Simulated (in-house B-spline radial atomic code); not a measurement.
Whole-atom quantities along the 58-electron series, configuration [Kr] 4d10 4f12. Breit and QED terms are first order and not part of the total energy; the density at the nucleus is averaged over the nuclear charge. Computed with an all-electron radial atomic-structure program (B-spline basis): Dirac-Hartree-Fock, average of the configuration, finite nuclei.

```json
{"ion": "Pa33+", "Z": "91", "E/Z² (Eh)": "-3.2292", "Σ<r²> (bohr²)": "4.4793", "n(0)/Z³ (bohr⁻³)": "6.674", "Lamb diamagnetic shielding (ppm)": "12982.8", "repulsion over attraction": "0.10857", "Breit energy (eV)": "946.41", "self-energy (eV)": "877.19", "vacuum polarisation (eV)": "-203.96", "Dirac less non-relativistic energy (Eh)": "-2253.83"}
{"ion": "U34+", "Z": "92", "E/Z² (Eh)": "-3.2465", "Σ<r²> (bohr²)": "4.3192", "n(0)/Z³ (bohr⁻³)": "6.9047", "Lamb diamagnetic shielding (ppm)": "13218", "repulsion over attraction": "0.10726", "Breit energy (eV)": "984.22", "self-energy (eV)": "919.41", "vacuum polarisation (eV)": "-216.94", "Dirac less non-relativistic energy (Eh)": "-2373.55"}
{"ion": "Np35+", "Z": "93", "E/Z² (Eh)": "-3.264", "Σ<r²> (bohr²)": "4.1675", "n(0)/Z³ (bohr⁻³)": "7.3393", "Lamb diamagnetic shielding (ppm)": "13459.1", "repulsion over attraction": "0.10594", "Breit energy (eV)": "1023.35", "self-energy (eV)": "963.65", "vacuum polarisation (eV)": "-231.31", "Dirac less non-relativistic energy (Eh)": "-2499.98"}
{"ion": "Pu36+", "Z": "94", "E/Z² (Eh)": "-3.2814", "Σ<r²> (bohr²)": "4.0236", "n(0)/Z³ (bohr⁻³)": "7.6016", "Lamb diamagnetic shielding (ppm)": "13702.5", "repulsion over attraction": "0.10464", "Breit energy (eV)": "1063.58", "self-energy (eV)": "1009.89", "vacuum polarisation (eV)": "-246.02", "Dirac less non-relativistic energy (Eh)": "-2630.84"}
{"ion": "Am37+", "Z": "95", "E/Z² (Eh)": "-3.299", "Σ<r²> (bohr²)": "3.887", "n(0)/Z³ (bohr⁻³)": "7.9898", "Lamb diamagnetic shielding (ppm)": "13951.4", "repulsion over attraction": "0.10334", "Breit energy (eV)": "1105.15", "self-energy (eV)": "1058.29", "vacuum polarisation (eV)": "-262.03", "Dirac less non-relativistic energy (Eh)": "-2768.38"}
{"ion": "Cm38+", "Z": "96", "E/Z² (Eh)": "-3.3167", "Σ<r²> (bohr²)": "3.7572", "n(0)/Z³ (bohr⁻³)": "8.4928", "Lamb diamagnetic shielding (ppm)": "14206", "repulsion over attraction": "0.10204", "Breit energy (eV)": "1148.11", "self-energy (eV)": "1108.93", "vacuum polarisation (eV)": "-279.41", "Dirac less non-relativistic energy (Eh)": "-2912.81"}
{"ion": "Bk39+", "Z": "97", "E/Z² (Eh)": "-3.3345", "Σ<r²> (bohr²)": "3.6337", "n(0)/Z³ (bohr⁻³)": "8.9495", "Lamb diamagnetic shielding (ppm)": "14464.7", "repulsion over attraction": "0.10076", "Breit energy (eV)": "1192.37", "self-energy (eV)": "1161.83", "vacuum polarisation (eV)": "-297.69", "Dirac less non-relativistic energy (Eh)": "-3063.23"}
{"ion": "Cf40+", "Z": "98", "E/Z² (Eh)": "-3.3523", "Σ<r²> (bohr²)": "3.516", "n(0)/Z³ (bohr⁻³)": "9.407", "Lamb diamagnetic shielding (ppm)": "14728.4", "repulsion over attraction": "0.099486", "Breit energy (eV)": "1238.01", "self-energy (eV)": "1217.09", "vacuum polarisation (eV)": "-317.1", "Dirac less non-relativistic energy (Eh)": "-3220.24"}
{"ion": "Es41+", "Z": "99", "E/Z² (Eh)": "-3.3703", "Σ<r²> (bohr²)": "3.4039", "n(0)/Z³ (bohr⁻³)": "9.9173", "Lamb diamagnetic shielding (ppm)": "14997.7", "repulsion over attraction": "0.098217", "Breit energy (eV)": "1285.12", "self-energy (eV)": "1274.85", "vacuum polarisation (eV)": "-337.9", "Dirac less non-relativistic energy (Eh)": "-3384.51"}
{"ion": "Fm42+", "Z": "100", "E/Z² (Eh)": "-3.3885", "Σ<r²> (bohr²)": "3.297", "n(0)/Z³ (bohr⁻³)": "10.428", "Lamb diamagnetic shielding (ppm)": "15272.4", "repulsion over attraction": "0.096956", "Breit energy (eV)": "1333.69", "self-energy (eV)": "1335.24", "vacuum polarisation (eV)": "-359.99", "Dirac less non-relativistic energy (Eh)": "-3555.93"}
{"ion": "Md43+", "Z": "101", "E/Z² (Eh)": "-3.4068", "Σ<r²> (bohr²)": "3.1948", "n(0)/Z³ (bohr⁻³)": "11.007", "Lamb diamagnetic shielding (ppm)": "15553.5", "repulsion over attraction": "0.095698", "Breit energy (eV)": "1383.84", "self-energy (eV)": "1398.48", "vacuum polarisation (eV)": "-383.74", "Dirac less non-relativistic energy (Eh)": "-3735.34"}
{"ion": "No44+", "Z": "102", "E/Z² (Eh)": "-3.4253", "Σ<r²> (bohr²)": "3.0972", "n(0)/Z³ (bohr⁻³)": "11.626", "Lamb diamagnetic shielding (ppm)": "15841", "repulsion over attraction": "0.094446", "Breit energy (eV)": "1435.59", "self-energy (eV)": "1464.73", "vacuum polarisation (eV)": "-409.13", "Dirac less non-relativistic energy (Eh)": "-3922.84"}
```

**Question.** With what power of Z does the column «Breit energy (eV)» change over this range?

**Answer.** A fit of the logarithm of its size against log Z from Z = 91 to 102 has slope 3.65.

Timing: 24 timed runs behind this took 0.05 to 1.5 s of wall time each (median 0.33 s), on one thread (processor not recorded).
